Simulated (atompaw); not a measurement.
# Pseudopotential generation for Fr: PAW (atompaw), PBEsol, scalar-relativistic.

Fr, PAW, made with atompaw 4.2.0.5 (PBEsol, scalar-relativistic). Core [Xe] 4f14 5d10, reference 6s2 6p6 7s1 7p0. Waves: 6s (bound); 7s (bound); 6p (bound); 7p (bound, empty); 6d channel at 0.45 Ry; 6d channel at 2.65 Ry. Local part: vpsmatchnc scheme with l = 3 at 0 Ry, radius 2.80 bohr. Core correction: smooth core density matched at 1.60 bohr. Augmentation charge: sinc compensation charge, radius 2.90 bohr; PAW radius 3.00 bohr; waves and projectors: bloechl.

All-electron outer shells of the reference configuration (PBEsol, scalar-relativistic, ld1.x):

```tsv
shell	level (eV)	outermost node (bohr)	outermost maximum (bohr)
5d	-57.61	0.47	0.90
6s	-28.53	0.88	1.58
6p	-12.24	1.01	1.93
7s	-2.17	2.12	4.58
7p	-0.58	2.81	6.92
```

Question: Does this generation succeed?

Answer: No. atompaw 4.2.0.5 stopped with "atompaw: The overlap operator has at least one negative eigenvalue!": the overlap operator built from these waves and projectors is not positive definite.

Run time: the atompaw run behind this lasted 29 s of wall time on one thread (processor not recorded).
